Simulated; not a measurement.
The numbers below are computed, except where a source is named.
Species: Ac3+. Configuration: [Rn] (the NIST ground configuration).

Level of theory: scalar-relativistic Kohn-Sham, PBE, spin-polarised, spherical densities, finite nucleus; Fermi nuclear charge, rms radius 5.6697 fm (a radial shooting solver on a logarithmic mesh with Libxc functionals).

Energy parts (eV):
| part | energy |
|---|---|
| total | -699066.04 |
| kinetic | 810606.27 |
| electron-nucleus | -1757847.38 |
| Hartree | 260258.31 |
| exchange-correlation | -12083.23 |

Orbitals (lengths in bohr, moments of r in powers of bohr):
\begin{tabular}{lrrr}
orbital & occ. & eigenvalue (eV) & <r^4> \\ \hline
1s & 2 & -107011.7 & 2.334e-07 \\
2s & 2 & -19775.73 & 0.00003248 \\
2p & 6 & -16620.79 & 0.00002864 \\
3s & 2 & -4948.346 & 0.001149 \\
3p & 6 & -4064.249 & 0.001339 \\
3d & 10 & -3255.297 & 0.001031 \\
4s & 2 & -1246.051 & 0.02373 \\
4p & 6 & -956.7101 & 0.03252 \\
4d & 10 & -651.3592 & 0.04156 \\
4f & 14 & -322.8583 & 0.05182 \\
5s & 2 & -284.4346 & 0.4572 \\
5p & 6 & -197.1058 & 0.7571 \\
5d & 10 & -102.0429 & 1.678 \\
6s & 2 & -62.1144 & 11.26 \\
6p & 6 & -41.2483 & 24.75 \\
\end{tabular}

The highest occupied level is 6p at -41.248 eV. Summed over all electrons, <r^2> = 52.04 bohr^2, which gives a Langevin (diamagnetic) susceptibility term of -41.2 x 10^-6 cm^3/mol. The density falls to 0.001 e/bohr^3 at r = 3.69 bohr. The electron density at the nucleus is 5.31e+06 e/bohr^3 (large components only). For comparison, the ionisation energy in NIST's Atomic Spectra Database is 45 eV (semi-empirical). In exact Kohn-Sham theory the highest level is minus the ionisation energy, but local and semilocal functionals leave it too shallow, through self-interaction and a potential that decays too fast; potentials with the right tail come closer.

Beside tabulated values, note that scalar-relativistic runs lack spin-orbit coupling.

The calculation behind this took 0.32 s of wall time on one thread (processor not recorded).
